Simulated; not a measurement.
Values are calculated unless marked as measured or tabulated.
He+, 1 electrons, occupied as 2p1 (not the ground configuration).

Level of theory: scalar-relativistic Kohn-Sham, PBE, spin-unpolarised, spherical densities, point nucleus; without spin polarisation the odd electron is poorly described (a radial shooting solver on a logarithmic mesh with Libxc functionals).

Energy parts (eV):
total: -13.070
kinetic: 12.787
electron-nucleus: -26.380
Hartree: 4.789
exchange-correlation: -4.266

Orbitals (lengths in bohr, moments of r in powers of bohr; r(90%) holds 90 % of the orbital's charge):
orbital  occ.  eigenvalue (eV)  r(90%)  <r^4>   <r^2>
1s          0         -47.7038    1.38  1.607  0.8013
2p          1          -9.4990    4.14  122.6   8.034

The highest occupied level is 2p at -9.499 eV. The configuration is held as typed, so some empty levels lie below it. The density falls to 0.001 e/bohr^3 at r = 3.65 bohr.

The run behind this needed 0.04 s on one thread (processor not recorded).
